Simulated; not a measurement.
CBr4, charge -1, doublet, at the geometry of the source list (a state made from the parent by changing its charge; the spin is typed, not shown lowest) (a gas-phase anion, which may not be bound at this level); the program with B3LYP/STO-3G.

This input is right and runs as meant.

Here is a job for the program.
Input:
```yaml
crystal:
  periodic: [false, false, false]
  atoms:
    - {symbol: Br, position_ang: [1.88530000, -0.43270000, -0.15840000]}
    - {symbol: C, position_ang: [-0.00000000, -0.00000000, -0.00000000]}
    - {symbol: Br, position_ang: [-0.26770000, 1.88070000, -0.39740000]}
    - {symbol: Br, position_ang: [-0.59920000, -0.37070000, 1.80840000]}
    - {symbol: Br, position_ang: [-1.01850000, -1.07720000, -1.25260000]}
basis:
  gaussian:
    orbitals: STO-3G
hamiltonian:
  xc: b3lyp
total_charge: -1
magnetization: {spin_polarized: true, initial_magnetization: 1}
```

It converges to -10221.44857 Eh.

Edit:
Input:
```diff
   gaussian:
-    orbitals: STO-3G
+    orbitals_basis: STO-3G
 hamiltonian:
```

Task: Predict the outcome of the edited job.

Result: A key is misspelt. The program stops before any SCF cycle: `Error: YAML parse error: error: line 11 column 5: unknown field 'orbitals_basis', expected one of orbitals, fitting, final_grid, nuclear_model, ghost_atoms, point_charges, symmetry_tolerance_ang, pivot_positions_ang, initial_orbitals, maximum_overlap, occupati`.

Edit:
Input:
```diff
   gaussian:
-    orbitals: STO-3G
+  orbitals: STO-3G
 hamiltonian:
```

Task: What happens when this is run?

Result: The block under gaussian lost its indent. The program stops before any SCF cycle: `Error: YAML parse error: error: line 10 column 11: 'gaussian:' is empty; name the basis at 'orbitals', or remove the key`.

Edit:
```diff
 magnetization: {spin_polarized: true, initial_magnetization: 1}
+scf: {max_iter: 200}
```

Task: What happens when this is run?

Result: A plane-wave key was typed in a Gaussian-basis run. The program stops before any SCF cycle: `Error: invalid value for 'basis.gaussian': such a run doesn't read scf.max_iter; remove what it names`.

Edit:
```diff
 magnetization: {spin_polarized: true, initial_magnetization: 1}
+accuracy: tight
```

Task: What happens when this is run?

Result: accuracy has a value that isn't offered. The program stops before any SCF cycle: `Error: YAML parse error: error: line 16 column 1: unknown variant 'tight', expected one of low, medium, high`.
